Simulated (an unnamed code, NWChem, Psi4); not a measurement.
How methods differ on CH2NOSn (SMILES O=C=[N][SnH2])

The species is CH2NOSn (6 atoms), meant as a doublet with charge 0. SMILES: `O=C=[N][SnH2]`. Geometry: relaxed at PBE0-D4/def2-TZVP.

```xyz
6

O     1.5703   -2.1298    1.2274
C     1.0694   -1.2013    0.7247
N     0.6086   -0.2173    0.2157
Sn   -1.0685    0.5264   -0.6496
H    -0.4746    1.2991   -2.0671
H    -1.6631    1.6590    0.5026
```

Each level gives the vertical energy of the quartet above the doublet (eV). The values are calculated.

```tsv
level	kind	program	value (eV)	CPU time (all runs)
UHF/def2-SVP (core potential)	Hartree–Fock	unnamed code	6.10	21 s
U-revPBE/def2-SVP (core potential)	GGA	unnamed code	5.69	24 s
UM06-2X/def2-SVP (core potential)	hybrid meta-GGA	NWChem	6.50	-
U-wB97M-V/def2-SVP (core potential)	range-separated hybrid	unnamed code	6.43	6.4 min
UHSE06/def2-SVP (core potential)	range-separated hybrid	unnamed code	6.00	42 s
UB2PLYP/def2-SVP (core potential, density fitting for correlation)	double hybrid	Psi4	6.36	-
RPA@PBE0/def2-SVP (core potential)	RPA	unnamed code	6.27	63 s
UMP2/def2-SVP (core potential)	perturbation theory	Psi4	6.76	-
UCCSD/def2-SVP (core potential)	coupled cluster or CI	unnamed code	6.38	2.8 min
```

Spin-orbit coupling is left out. The values span 5.69 to 6.76 eV. Spin contamination of the reference (⟨S²⟩ at least 0.1 too high) touches UHF/def2-SVP, UCCSD/def2-SVP (up to 0.12 too high). In the correlated wave-function rows the outer d shell of Sn is correlated, in sets not made for it. CPU times are rough (shared hosts, several kinds of processor).

Hardware used for the timed run behind this: one thread of Intel Xeon 6975P-C (Granite Rapids). The machine was shared with other jobs.
